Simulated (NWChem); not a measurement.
```csv
,SMILES,formula,geometry optimised at
A,C[O][Zn][Br],CH3BrOZn,PBE0/def2-SVP
B,[F][AlH][SiH3],AlSiH4F,PBE0/def2-SVP
C,O=C=[N][Ga]([Cl])[Cl],CCl2GaNO,PBE0/def2-SVP
D,[NH2][Ga]([F])[F],GaNH2F2,PBE0/def2-SVP
```

Problem. Rank by lowest singlet excitation energy, lowest first, as NWChem gives it at B3LYP/6-31G*, full TDDFT. Flexible species stand in one conformer each, which need not be the lowest.

Solution. A (4.43 eV), B (4.76 eV), D (5.11 eV), C (5.47 eV)
